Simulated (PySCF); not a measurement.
Someone meant to run PySCF with CASSCF(2,4)/STO-3G on CH₃NO₂Si (SMILES O=C=N[SiH2]O), singlet, geometry from GFN2-xTB.

PySCF was given this input:
```python
from pyscf import gto, scf, mcscf
import numpy

mol = gto.Mole()
mol.atom = '''
    Si   -0.941940    0.729472   -0.040369
    O    -2.141178   -0.176633   -0.627693
    N     0.492131   -0.239868   -0.036500
    C     1.596517   -0.484344    0.322681
    O     2.669927   -0.801852    0.613509
    H    -0.635651    1.874032   -0.893480
    H    -1.371608    1.023422    1.314377
    H    -2.059592   -0.697048   -1.422849
'''
mol.basis = 'sto-3g'
mol.charge = 0
mol.spin = 0
mol.verbose = 3
mol.build()

mf = scf.RHF(mol)
mf.kernel()
mc = mcscf.CASSCF(mf, 2, 4)
mc.fix_spin_(ss=0.0)
mc.kernel()
occ = numpy.linalg.eigvalsh(mc.fcisolver.make_rdm1(mc.ci, mc.ncas, mc.nelecas))[::-1]
ss = mc.fcisolver.spin_square(mc.ci, mc.ncas, mc.nelecas)[0]
print('natural occupations', occ.round(4), ' <S^2>', round(ss, 4))
```

Output, abridged:

```
converged SCF energy = -526.179301179248
CASSCF energy = -526.179301179249
CASCI E = -526.179301179249  E(CI) = -3.85729365090208  S^2 = 0.0000000
natural occupations [2. 2.]  <S^2> 0.0
```

Task: Diagnose this run.

Result: The numbers of orbitals and electrons are swapped; PySCF takes orbitals first. The run ends without an error, but with the wrong result: -526.17930 Eh against -526.20211 Eh for the correct input (14.31 kcal/mol). Mend: CASSCF(mf, 4, 2).
```diff
 mf.kernel()
-mc = mcscf.CASSCF(mf, 2, 4)
+mc = mcscf.CASSCF(mf, 4, 2)
 mc.fix_spin_(ss=0.0)
```
